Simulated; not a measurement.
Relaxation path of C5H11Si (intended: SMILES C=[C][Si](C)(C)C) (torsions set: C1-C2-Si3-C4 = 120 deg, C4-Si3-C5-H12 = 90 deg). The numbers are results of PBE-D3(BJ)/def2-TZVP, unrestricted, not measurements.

```xyz
17

C      2.1670     1.8805    -0.3296
C      1.0512     1.2509    -0.1655
Si    -0.1866    -0.0916     0.0339
C     -1.0377     0.1379     1.7242
C     -1.4620     0.0582    -1.3780
C      0.6071    -1.8355    -0.0543
H      2.2301     2.9646    -0.3596
H      3.1307     1.3868    -0.4558
H     -1.6958    -0.6956     1.9511
H     -1.6357     1.0433     1.7427
H     -0.3096     0.2092     2.5255
H     -1.5540     1.0849    -1.7183
H     -1.1709    -0.5452    -2.2325
H     -2.4466    -0.2737    -1.0617
H      1.4676    -1.9093     0.6037
H     -0.0987    -2.6086     0.2368
H      0.9438    -2.0569    -1.0627
```
Charge 0, spin multiplicity 2.

Energy above the end point at the optimiser's evaluations (trial steps that it rejected included):

```csv
evaluation,kcal/mol
1,2.50
2,0.79
3,1.81
4,0.50
5,0.31
6,0.08
7,0.02
8,0.07
9,0.03
10,0.02
11,0.00
12,0.00
13,0.00
14,0.00
15,0.00
```

Distances along the way (Å):

| evaluation | Si3–C6 | Si3–C5 | Si3–C4 |
|---|---|---|---|
| 1 | 1.92 | 1.91 | 1.91 |
| 3 | 1.89 | 1.89 | 1.88 |
| 6 | 1.89 | 1.88 | 1.88 |
| 9 | 1.89 | 1.88 | 1.88 |
| 12 | 1.89 | 1.88 | 1.88 |
| 15 | 1.89 | 1.88 | 1.88 |

Outcome: the intended bonds are there; minimum (Cs). <S²> = 0.76.
